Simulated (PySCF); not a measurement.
Ga(H)2(OH)(PH3) (GaH₆OP), SMILES P.[OH][GaH2] (of its parts, which are bonded in the computed structure), neutral, multiplicity 1. Atoms are numbered in the order given.

```xyz
9

Ga    -0.6053    -0.0475     0.6458
H     -0.0434    -0.9871     1.7791
H     -1.9776    -0.1994    -0.0971
O      0.0772     1.6406     0.5360
H      0.7704     1.8151     1.1846
P      1.0025    -0.6840    -1.4198
H      2.3671    -0.3652    -1.1920
H      0.7819     0.2101    -2.4984
H      1.2116    -1.8651    -2.1867
```

Coordinates come from a B3LYP-D3(BJ)/def2-SVP optimisation. The structure was generated by enumeration; whether it is a known compound was not checked.

Two levels are set side by side: PBE/pcSseg-1 (PySCF) and HF/pcSseg-1 (PySCF). GIAO shifts against H2O (¹⁷O), PH3 (³¹P), TMS (¹H) at the same level; non-relativistic, no solvent, atoms listed together averaged. Differences are taken from unrounded values.

```json
[
 {"quantity": "δ(¹⁷O) of O4 (ppm)", "HF": "-2.0", "PBE": "60.1", "PBE minus HF": "62.1"},
 {"quantity": "δ(¹H) of H5 (ppm)", "HF": "0.49", "PBE": "1.17", "PBE minus HF": "0.68"},
 {"quantity": "δ(³¹P) of P6 (ppm)", "HF": "47.9", "PBE": "49.0", "PBE minus HF": "1.1"}
]
```

Rough cost on one machine, each run with all the roots and properties that it gave: HF against PBE within a factor of 2.
